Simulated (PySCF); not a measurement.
PySCF input (HF/def2-TZVPD):

```python
from pyscf import gto, scf, dft

mol = gto.M(
    atom='''
    Ca   -0.00000000   -0.00000000   -1.12308380
    Cl    0.00000000    0.00000000    1.32127506
    ''',
    basis='def2-tzvpd',
    charge=0,
    spin=1,
    symmetry='C2v',
    verbose=4,
)

mf = scf.UHF(mol).density_fit(auxbasis='def2-universal-jkfit')
mf.conv_tol = 1e-9
mf.max_cycle = 100
mf.max_memory = 1500
mf.kernel()
if not mf.converged:
    mf = mf.newton()
    mf.kernel(mf.make_rdm1())
mf.analyze()
```

Output:

```
PySCF version 2.14.0

[INPUT] verbose = 4
[INPUT] num. atoms = 2
[INPUT] num. electrons = 37
[INPUT] charge = 0
[INPUT] spin (= nelec alpha-beta = 2S) = 1
[INPUT] symmetry C2v subgroup None
[INPUT] Mole.unit = angstrom
[INPUT] Symbol           X                Y                Z      unit          X                Y                Z       unit  Magmom
[INPUT]  1 Ca     0.000000000000   0.000000000000  -1.123083800000 AA    0.000000000000   0.000000000000  -2.122320796936 Bohr   0.0
[INPUT]  2 Cl     0.000000000000   0.000000000000   1.321275060000 AA    0.000000000000   0.000000000000   2.496847998618 Bohr   0.0

nuclear repulsion = 73.6063164280224
point group symmetry = Coov, use subgroup C2v
symmetry origin: [0.00000000e+00 0.00000000e+00 1.02147355e-09]
symmetry axis x: [1. 0. 0.]
symmetry axis y: [0. 1. 0.]
symmetry axis z: [0. 0. 1.]
num. orbitals of irrep A1 = 37
num. orbitals of irrep A2 = 7
num. orbitals of irrep B1 = 19
num. orbitals of irrep B2 = 19
number of shells = 30
number of NR pGTOs = 145
number of NR cGTOs = 82
basis = def2-tzvpd
ecp = {}

******** <class 'pyscf.df.df_jk.DFSymAdaptedUHF'> ********
method = DFSymAdaptedUHF
initial guess = minao
damping factor = 0
level_shift factor = 0
DIIS = <class 'pyscf.scf.diis.CDIIS'>
diis_start_cycle = 1
diis_space = 8
diis_damp = 0
SCF conv_tol = 1e-09
SCF conv_tol_grad = None
SCF max_cycles = 100
direct_scf = False
number electrons alpha = 19  beta = 18
Freeze 0 electrons in irreps []
    37 free electrons in irreps A1 A2 B1 B2
Set gradient conv threshold to 3.16228e-05
******** <class 'pyscf.df.df.DF'> ********
auxbasis = def2-universal-jkfit
init E= -1136.25490545331
alpha HOMO (A1) = -0.146852336794815  LUMO (B2) = 0.0324711950830672
beta  HOMO (B1) = -0.471286937139604  LUMO (A1) = -0.146852336794815

WARN: HOMO -0.146852336794815 >= LUMO -0.146852336794815

WARN: alpha-A1 HOMO -0.146852336794815 > system LUMO -0.146852336794815

WARN: beta-A1 LUMO -0.146852336794815 < system HOMO -0.146852336794815

cycle= 1 E= -1136.31373823937  delta_E= -0.0588  |g|= 0.201  |ddm|= 1.07
alpha HOMO (A1) = -0.221413775485335  LUMO (B1) = -0.00282418591064371
[...]
beta  HOMO (B2) = -0.411903979242812  LUMO (A1) = -0.000941301316650822
  HOMO = -0.220104265725  LUMO = -0.000941301316651  gap/eV = 5.96373
Extra cycle  E= -1136.35640660682  delta_E= -1.05e-11  |g|= 1.66e-06  |ddm|= 4.54e-06
converged SCF energy = -1136.35640660682  <S^2> = 0.75040372  2S+1 = 2.0004037
**** SCF Summaries ****
Total Energy =                       -1136.356406606816790
Nuclear Repulsion Energy =              73.606316428022367
One-electron Energy =                -1710.201303304731027
Two-electron Energy =                  500.238580269891770
Two-electron Coulomb Energy =          563.166044999111136
DFT Exchange-Correlation Energy =      -62.927464729219366
HOMO-LUMO gap [eV] =                     5.963728025810707
Wave-function symmetry = A1
alpha occupancy for each irrep:     A1   A2   B1   B2
                                    11    0    4    4
beta  occupancy for each irrep:     A1   A2   B1   B2
                                    10    0    4    4
**** MO energy ****
alpha MO #1 (A1 #1), energy= -149.367476930493 occ= 1
alpha MO #2 (A1 #2), energy= -104.756090724602 occ= 1
alpha MO #3 (A1 #3), energy= -16.8257169944035 occ= 1
alpha MO #4 (A1 #4), energy= -13.6328392406582 occ= 1
alpha MO #5 (B1 #1), energy= -13.6326720096597 occ= 1
alpha MO #6 (B2 #1), energy= -13.6326720096597 occ= 1
alpha MO #7 (A1 #5), energy= -10.4857570006781 occ= 1
alpha MO #8 (A1 #6), energy= -7.95243693708149 occ= 1
alpha MO #9 (B1 #2), energy= -7.95168307243598 occ= 1
alpha MO #10 (B2 #2), energy= -7.95168307243597 occ= 1
alpha MO #11 (A1 #7), energy= -2.25400681481963 occ= 1
alpha MO #12 (A1 #8), energy= -1.35592105158314 occ= 1
alpha MO #13 (B1 #3), energy= -1.35275290051685 occ= 1
alpha MO #14 (B2 #3), energy= -1.35275290051684 occ= 1
alpha MO #15 (A1 #9), energy= -1.00209745165858 occ= 1
alpha MO #16 (A1 #10), energy= -0.439477970000702 occ= 1
alpha MO #17 (B1 #4), energy= -0.411728811245577 occ= 1
alpha MO #18 (B2 #4), energy= -0.411728811245577 occ= 1
alpha MO #19 (A1 #11), energy= -0.220104265725279 occ= 1
alpha MO #20 (B1 #5), energy= 0.00925796784681054 occ= 0
alpha MO #21 (B2 #5), energy= 0.0092579678468141 occ= 0
alpha MO #22 (A1 #12), energy= 0.0364478718133405 occ= 0
alpha MO #23 (A1 #13), energy= 0.0853716942889052 occ= 0
alpha MO #24 (A1 #14), energy= 0.10187162499507 occ= 0
alpha MO #25 (A2 #1), energy= 0.101871624995038 occ= 0
alpha MO #26 (A1 #15), energy= 0.114746667357739 occ= 0
alpha MO #27 (B1 #6), energy= 0.121252761620658 occ= 0
alpha MO #28 (B2 #6), energy= 0.12125276162066 occ= 0
alpha MO #29 (B1 #7), energy= 0.138905946156122 occ= 0
alpha MO #30 (B2 #7), energy= 0.138905946156115 occ= 0
alpha MO #31 (A1 #16), energy= 0.155019659675911 occ= 0
alpha MO #32 (B1 #8), energy= 0.168479062685966 occ= 0
alpha MO #33 (B2 #8), energy= 0.168479062685964 occ= 0
alpha MO #34 (A1 #17), energy= 0.263905866863254 occ= 0
alpha MO #35 (A1 #18), energy= 0.302160610600277 occ= 0
alpha MO #36 (A1 #19), energy= 0.314855344287493 occ= 0
alpha MO #37 (A2 #2), energy= 0.314855344287505 occ= 0
alpha MO #38 (A1 #20), energy= 0.339350709740065 occ= 0
alpha MO #39 (A2 #3), energy= 0.33935070974006 occ= 0
alpha MO #40 (B1 #9), energy= 0.343013715773882 occ= 0
alpha MO #41 (B2 #9), energy= 0.343013715773887 occ= 0
alpha MO #42 (A1 #21), energy= 0.364678032528047 occ= 0
alpha MO #43 (B1 #10), energy= 0.417061166415575 occ= 0
alpha MO #44 (B2 #10), energy= 0.41706116641558 occ= 0
alpha MO #45 (A1 #22), energy= 0.436722434403272 occ= 0
alpha MO #46 (B1 #11), energy= 0.686847550123975 occ= 0
alpha MO #47 (B2 #11), energy= 0.686847550123975 occ= 0
alpha MO #48 (A1 #23), energy= 0.841080118717914 occ= 0
alpha MO #49 (A1 #24), energy= 0.854185568823733 occ= 0
alpha MO #50 (A2 #4), energy= 0.854185568823694 occ= 0
alpha MO #51 (B1 #12), energy= 0.872485738838472 occ= 0
alpha MO #52 (B2 #12), energy= 0.872485738838474 occ= 0
alpha MO #53 (A1 #25), energy= 0.923508428963913 occ= 0
alpha MO #54 (B1 #13), energy= 1.07414638451781 occ= 0
alpha MO #55 (B2 #13), energy= 1.07414638451782 occ= 0
alpha MO #56 (A1 #26), energy= 1.13144896478705 occ= 0
alpha MO #57 (A1 #27), energy= 1.2824693008278 occ= 0
alpha MO #58 (A1 #28), energy= 1.56922654613331 occ= 0
alpha MO #59 (A1 #29), energy= 1.62963520994784 occ= 0
alpha MO #60 (A2 #5), energy= 1.6296352099478 occ= 0
alpha MO #61 (B1 #14), energy= 1.65052143887595 occ= 0
alpha MO #62 (B2 #14), energy= 1.65052143887594 occ= 0
alpha MO #63 (A1 #30), energy= 1.81184814881545 occ= 0
alpha MO #64 (A1 #31), energy= 2.31493367771243 occ= 0
alpha MO #65 (A2 #6), energy= 2.31493367771241 occ= 0
alpha MO #66 (B1 #15), energy= 2.35978688290792 occ= 0
alpha MO #67 (B2 #15), energy= 2.35978688290792 occ= 0
alpha MO #68 (A1 #32), energy= 2.3907703670123 occ= 0
alpha MO #69 (A1 #33), energy= 2.45922577042982 occ= 0
alpha MO #70 (A2 #7), energy= 2.45922577042982 occ= 0
alpha MO #71 (B1 #16), energy= 2.46742643962724 occ= 0
alpha MO #72 (B2 #16), energy= 2.46742643962723 occ= 0
alpha MO #73 (B1 #17), energy= 2.49690589914196 occ= 0
alpha MO #74 (B2 #17), energy= 2.49690589914195 occ= 0
alpha MO #75 (B1 #18), energy= 2.70388569264037 occ= 0
alpha MO #76 (B2 #18), energy= 2.70388569264039 occ= 0
alpha MO #77 (A1 #34), energy= 2.77943811831576 occ= 0
alpha MO #78 (A1 #35), energy= 2.91354147361418 occ= 0
alpha MO #79 (B1 #19), energy= 11.6098291133024 occ= 0
alpha MO #80 (B2 #19), energy= 11.6098291133024 occ= 0
alpha MO #81 (A1 #36), energy= 11.779567427983 occ= 0
alpha MO #82 (A1 #37), energy= 25.635738943727 occ= 0
beta  MO #1 (A1 #1), energy= -149.365874919618 occ= 1
beta  MO #2 (A1 #2), energy= -104.755879350976 occ= 1
beta  MO #3 (A1 #3), energy= -16.8230721328001 occ= 1
beta  MO #4 (B1 #1), energy= -13.6318820281764 occ= 1
beta  MO #5 (B2 #1), energy= -13.6318820281764 occ= 1
beta  MO #6 (A1 #4), energy= -13.6306722846976 occ= 1
beta  MO #7 (A1 #5), energy= -10.4854963782995 occ= 1
beta  MO #8 (B1 #2), energy= -7.95168279258758 occ= 1
beta  MO #9 (B2 #2), energy= -7.95168279258757 occ= 1
beta  MO #10 (A1 #6), energy= -7.95157331035527 occ= 1
beta  MO #11 (A1 #7), energy= -2.24633518576749 occ= 1
beta  MO #12 (B1 #3), energy= -1.35036724593311 occ= 1
beta  MO #13 (B2 #3), energy= -1.35036724593311 occ= 1
beta  MO #14 (A1 #8), energy= -1.34850289990693 occ= 1
beta  MO #15 (A1 #9), energy= -1.00041573028934 occ= 1
beta  MO #16 (A1 #10), energy= -0.435042637323939 occ= 1
beta  MO #17 (B1 #4), energy= -0.411903979242814 occ= 1
beta  MO #18 (B2 #4), energy= -0.411903979242812 occ= 1
beta  MO #19 (A1 #11), energy= -0.000941301316650822 occ= 0
beta  MO #20 (B1 #5), energy= 0.0397059030333313 occ= 0
[...]
```
